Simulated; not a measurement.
Charge is removed step by step from the 7s1/2 level of neutral oganesson, starting from [Rn] 5f14 6d10 7s2 7p6. All-electron calculation, Dirac Kohn-Sham, PBE, spin-unpolarised, spherical densities, finite nucleus; Fermi nuclear charge, rms radius 6.14 fm (estimated from 0.836 A^(1/3) + 0.57 fm). Program: a radial shooting solver on a logarithmic mesh with Libxc functionals.

| removed (e) | E - E(0) (eV) | eigenvalue (eV) | E minus straight line (eV) |
|---|---|---|---|
| 0 | 0.000 | -26.988 | 0.000 |
| 0.1 | 2.745 | -27.906 | -0.432 |
| 0.2 | 5.582 | -28.839 | -0.771 |
| 0.3 | 8.513 | -29.786 | -1.017 |
| 0.4 | 11.539 | -30.746 | -1.167 |
| 0.5 | 14.663 | -31.718 | -1.221 |
| 0.6 | 17.883 | -32.701 | -1.176 |
| 0.7 | 21.203 | -33.696 | -1.033 |
| 0.8 | 24.623 | -34.700 | -0.790 |
| 0.9 | 28.144 | -35.715 | -0.446 |
| 1 | 31.766 | -36.738 | 0.000 |

Removing the whole electron costs 31.766 eV by Delta-SCF, against 26.988 eV from minus the eigenvalue at the starting occupation. Slater's transition state (half an electron removed) gives 31.718 eV. Integrating minus the eigenvalue over the occupation (Janak's theorem) gives 31.766 eV. The mean slope of the eigenvalue, de/dn, is 9.75 eV per electron.

Cost: 11 timed runs behind this took 0.17 to 0.19 s of wall time each (median 0.18 s), on one thread (processor not recorded).
